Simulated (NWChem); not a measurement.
Molecule: BH4OCl; SMILES of its parts BCl.O

```xyz
7

B      0.8292    -0.4397     0.0000
H      1.4144    -0.6451    -1.0391
H      1.4144    -0.6451     1.0391
Cl    -0.1418     1.1276     0.0000
O     -0.3435    -1.6020     0.0000
H     -0.9079    -1.4319    -0.7711
H     -0.9079    -1.4319     0.7711
```
Atoms are numbered in this order, from 1.

Computed with NWChem. The geometry was optimised at PBE0/def2-SVP. B3LYP is NWChem's, with the RPA form of VWN correlation. Total energies of different functionals are on different scales.

| level | energy (Ha) | highest occupied level (eV) | orbital gap (eV) | dipole (D) |
|---|---|---|---|---|
| B3LYP/def2-SVP | -562.5066 | -7.12 | 6.84 | 4.49 |
| PBE/def2-SVP | -562.1656 | -5.99 | 5.12 | 4.48 |
| revPBE/def2-SVP | -562.3661 | -5.97 | ___ | 4.48 |
| OLYP/def2-SVP | -562.4626 | -5.90 | 4.97 | 4.46 |
| B3PW91/def2-SVP | -562.4152 | -7.19 | 7.20 | 4.55 |
| LC-BLYP (range parameter 0.33 per bohr)/def2-SVP | -562.0003 | -9.62 | 11.45 | 4.56 |
| TPSS/def2-SVP | -562.5280 | -6.20 | 5.59 | 4.53 |
| PBE0/def2-SVP | -562.2183 | -7.42 | 7.53 | 4.55 |

Task: Some entries are withheld; supply them.

Result: 
- revPBE/def2-SVP, orbital gap (eV): 5.17
